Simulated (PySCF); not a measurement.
## Correlation energy of Sg⁹¹⁺ (seaborgium, charge +91)

[Ne] 3s2 3p3, high-spin 4S determinant. Computed with PySCF 2.14 in an even-tempered Gaussian basis (16 s from 38 bohr⁻², ratio 2.5; 13 p from 49 bohr⁻², ratio 2.5; 4 d from 180 bohr⁻², ratio 2.7; 4 f from 280 bohr⁻², ratio 2.7), with the spin-free X2C one-electron Hamiltonian (Gaussian nucleus). Frozen: 1s2; 13 electrons correlated; the 18 highest virtual orbitals of each spin left out.

```json
{"level": "CCSD", "correlation energy (mhartree)": "-638.83"}
{"level": "(T)", "correlation energy (mhartree)": "-0.18"}
{"level": "CCSD(T)", "correlation energy (mhartree)": "-639.01"}
```

Diagnostics: T1 = 4.8e-05, D1 = 0.0001, largest double amplitude 0.008.

Spin-orbit coupling is strong in this species (close to jj coupling), so the high-spin LS determinant is a model state, not a physical level.

Cost of the coupled-cluster step: of the order of 25 core-seconds, for 13 correlated electrons.

Iterations:

```
CC2 = 0
CCSD nocc = (np.int64(8), np.int64(5)), nmo = (84, 84)
frozen orbitals [[0, 85, 86, 87, 88, 89, 90, 91, 92, 93, 94, 95, 96, 97, 98, 99, 100, 101, 102], [0, 85, 86, 87, 88, 89, 90, 91, 92, 93, 94, 95, 96, 97, 98, 99, 100, 101, 102]]
max_cycle = 100
direct = 0
conv_tol = 1e-08
conv_tol_normt = 1e-06
diis_space = 8
diis_start_cycle = 0
Init t2, MP2 energy = -0.634099497488757
Init E_corr(UCCSD) = -0.634099497488757
cycle = 1  E_corr(UCCSD) = -0.638443799640924  dE = -0.00434430215  norm(t1,t2) = 0.00137958
cycle = 2  E_corr(UCCSD) = -0.638803824437837  dE = -0.000360024797  norm(t1,t2) = 0.000104137
cycle = 3  E_corr(UCCSD) = -0.638830419746534  dE = -2.65953087e-05  norm(t1,t2) = 8.1186e-06
cycle = 4  E_corr(UCCSD) = -0.638830387711528  dE = 3.20350063e-08  norm(t1,t2) = 1.06272e-07
cycle = 5  E_corr(UCCSD) = -0.63883038723277  dE = 4.78758366e-10  norm(t1,t2) = 8.51309e-10
UCCSD converged
E(UCCSD) = -28379.95215722324  E_corr = -0.6388303872327696
UCCSD(T) correction = -0.000180917667941047
```

At this charge the one-electron X2C treatment keeps the bare 1/r₁₂, with no two-electron picture change or Breit term. The effect here is smaller than on the frozen 1s shell; and a scalar Hamiltonian misses the large spin-orbit splitting of the p shells, which matters for ns² → np² pairs.

Spin-orbit coupling is strong in this species, so the high-spin LS determinant is a model state.
